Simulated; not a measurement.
Values are calculated unless marked as measured or tabulated.
All-electron atom: Ne in [Ne]. Level of theory: scalar-relativistic Kohn-Sham, Wu-Cohen GGA, spin-polarised, spherical densities, finite nucleus; Fermi nuclear charge, rms radius 3.0055 fm (a radial shooting solver on a logarithmic mesh with Libxc functionals).

Local quantities along the radius. ELF = 1/(1 + alpha^2) is the electron localisation function; alpha = (tau - tau_W)/tau_unif compares the Pauli kinetic energy density with that of the uniform gas (summed over spins). tau is taken from the large components.

r (bohr),ELF,alpha
0.006867,1.000,0.005569
0.008523,1.000,0.005802
0.01049,1.000,0.006103
0.01292,1.000,0.006505
0.01604,1.000,0.007070
0.01974,1.000,0.007815
0.02431,1.000,0.008851
0.03017,1.000,0.01039
0.03714,1.000,0.01260
0.04573,1.000,0.01600
0.05676,1.000,0.02175
0.06988,0.999,0.03139
0.08604,0.998,0.04931
0.1068,0.992,0.08766
0.1315,0.972,0.1712
0.1619,0.877,0.3736
0.2009,0.558,0.8908
0.2473,0.234,1.808
0.3045,0.156,2.324
0.378,0.279,1.606
0.4653,0.566,0.8761
0.5729,0.768,0.5490
0.7054,0.843,0.4310
0.8755,0.858,0.4066
1.078,0.834,0.4468
1.327,0.761,0.5606
1.647,0.604,0.8090
2.028,0.373,1.297
2.497,0.158,2.308
3.099,0.044,4.668
3.815,0.009,10.62

On this mesh the ELF has minima near r = 0.30 bohr, which separate the shells, and maxima near 0.88 (0.86).

Self-consistent cycle (total energy in hartree, residual of the potential): 1: -128.517426, 2e+00; 2: -128.750762, 9e-01; 3: -128.850953, 2e-01; 4: -128.851764, 1e-01; 5: -128.855215, 5e-02; 6: -128.856069, 1e-03; 7: -128.856069, 9e-04; 8: -128.856069, 4e-05; 9: -128.856069, 8e-07; 10: -128.856069, 5e-07; 11: -128.856069, 2e-07; 12: -128.856069, 4e-08; 13: -128.856069, 2e-08; 14: -128.856069, 2e-08; 15: -128.856069, 3e-09; 16: -128.856069, 9e-10.

Cost: the calculation behind this took 0.08 s on one thread (processor not recorded).
